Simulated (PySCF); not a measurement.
## Bond curve of AtI

Set-up: PySCF, scalar-relativistic core potentials, basis sets At cc-pVTZ-PP with ECP60, I cc-pVTZ-PP with ECP28. Energies in eV from At + I in their ground configurations at the same level. All curves are PBE0. state 1: ¹Σ⁺ (singlet), closed shell; state 2: ³Π (triplet), unpaired electrons σ ↑, π ↑, a second solution, started from another occupation.

```tsv
R (Å)	state 1	state 2
2.377	-0.597	2.2848
2.488	-1.361	1.0966
2.598	-1.759	0.3094
2.681	-1.891	-0.0885
2.764	-1.921	-0.3631
2.847	-1.877	-0.5429
2.958	-1.740	-0.6729
3.096	-1.491	-0.7134
3.261	-1.142	-0.6525
3.483	-0.665	-0.4812
```

Q: Put a parabola through the three lowest points of the state 1 curve and estimate Re, k and ωe (reduced mass 79.1 u; 1 eV/Å² = 0.16022 mdyn/Å; ωe = 1302.8·√(k/μ) cm⁻¹).

A: Through R = 2.681, 2.764, 2.847 Å the second-order coefficient is 5.37 eV/Å², so Re ≈ 2.756 Å, k ≈ 1.72 mdyn/Å and ωe ≈ 192 cm⁻¹. A polynomial fit of higher order to the unrounded PBE0 energies gives Re = 2.752 Å, k = 1.79 mdyn/Å, ωe = 196 cm⁻¹; anharmonicity and rounding make the difference.

The higher-order fit for each curve: state 1: Re = 2.752 Å, ωe = 196 cm⁻¹, De = 1.92 eV; state 2: Re = 3.080 Å, ωe = 127 cm⁻¹, minimum 0.71 eV below the ground-state fragments.

Spin–orbit coupling is left out, which matters for elements this heavy, above all for dissociation energies.
